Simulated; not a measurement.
All-electron atom: the manganese ion Mn3+ in [Ar] 3d4. Method: scalar-relativistic Kohn-Sham, OLYP, spin-polarised, spherical densities, finite nucleus; open shells are filled with parallel spins first; Fermi nuclear charge, rms radius 3.7057 fm; computed with a radial shooting solver on a logarithmic mesh with Libxc functionals.

Local quantities along the radius. ELF = 1/(1 + alpha^2) is the electron localisation function; alpha = (tau - tau_W)/tau_unif compares the Pauli kinetic energy density with that of the uniform gas (summed over spins); r v_xc is r times the local exchange-correlation potential of spin up (hartree bohr); s = |grad rho|/(2 (3 pi^2)^(1/3) rho^(4/3)) is the reduced gradient. tau is taken from the large components.

r (bohr)	ELF	alpha	r v_xc	s
0.003701	1.000	0.01662	-0.09281	0.4495
0.004173	1.000	0.01703	-0.1024	0.4457
0.004705	1.000	0.01755	-0.1130	0.4432
0.005305	1.000	0.01818	-0.1248	0.4418
0.005981	1.000	0.01895	-0.1378	0.4416
0.006744	1.000	0.01989	-0.1522	0.4426
0.007604	1.000	0.02103	-0.1679	0.4448
0.008573	1.000	0.02242	-0.1851	0.4483
0.009666	0.999	0.02413	-0.2038	0.4531
0.01099	0.999	0.02638	-0.2254	0.4599
0.01239	0.999	0.02902	-0.2473	0.4678
0.01397	0.999	0.03234	-0.2707	0.4775
0.01575	0.999	0.03655	-0.2954	0.4891
0.01775	0.998	0.04199	-0.3214	0.5030
0.02002	0.998	0.04909	-0.3483	0.5193
0.02257	0.997	0.05856	-0.3760	0.5384
0.02545	0.995	0.07141	-0.4038	0.5607
0.02869	0.992	0.08922	-0.4312	0.5865
0.03261	0.987	0.1165	-0.4591	0.6180
0.03677	0.977	0.1539	-0.4830	0.6513
0.04146	0.958	0.2093	-0.5034	0.6876
0.04674	0.921	0.2925	-0.5190	0.7251
0.0527	0.851	0.4177	-0.5281	0.7598
0.05942	0.733	0.6029	-0.5299	0.7842
0.067	0.574	0.8614	-0.5244	0.7864
0.07554	0.419	1.178	-0.5150	0.7516
0.08517	0.315	1.476	-0.5121	0.6698
0.0968	0.275	1.623	-0.5370	0.5415
0.1091	0.303	1.517	-0.5903	0.4180
0.1231	0.392	1.246	-0.6520	0.3302
0.1387	0.525	0.9512	-0.7115	0.2947
0.1564	0.659	0.7189	-0.7696	0.3055
0.1764	0.757	0.5661	-0.8245	0.3494
0.1989	0.813	0.4803	-0.8714	0.4159
0.2242	0.832	0.4499	-0.9042	0.5002
0.2528	0.814	0.4785	-0.9159	0.6003
0.2873	0.729	0.6099	-0.8960	0.7184
0.324	0.546	0.9117	-0.8417	0.8163
0.3653	0.312	1.485	-0.7656	0.8395
0.4118	0.179	2.143	-0.7305	0.7043
0.4643	0.173	2.190	-0.8121	0.4448
0.5236	0.291	1.562	-0.9075	0.2543
0.5903	0.514	0.9722	-0.9883	0.2162
0.6656	0.698	0.6582	-1.064	0.2725
0.7504	0.784	0.5246	-1.123	0.3670
0.8529	0.810	0.4850	-1.157	0.4870
0.9616	0.795	0.5074	-1.155	0.6171
1.084	0.747	0.5818	-1.118	0.7724
1.222	0.658	0.7208	-1.044	0.9653
1.378	0.523	0.9541	-0.9280	1.211
1.554	0.360	1.332	-0.7757	1.528
1.752	0.211	1.936	-0.6152	1.944
1.976	0.107	2.888	-0.5000	2.500
2.228	0.049	4.385	-0.4672	3.267
2.532	0.020	7.004	-0.5031	4.474
2.854	0.008	11.34	-0.5305	6.275
3.218	0.003	19.71	-0.4887	9.301
3.629	0.001	37.91	-0.3896	14.65
4.091	0.000	82.52	-0.2783	24.61

On this mesh the ELF has minima near r = 0.097, 0.46 bohr, which separate the shells, and maxima near 0.22 (0.83), 0.85 (0.81).

Cost: the run behind this took 0.17 s of wall time on one thread (processor not recorded).
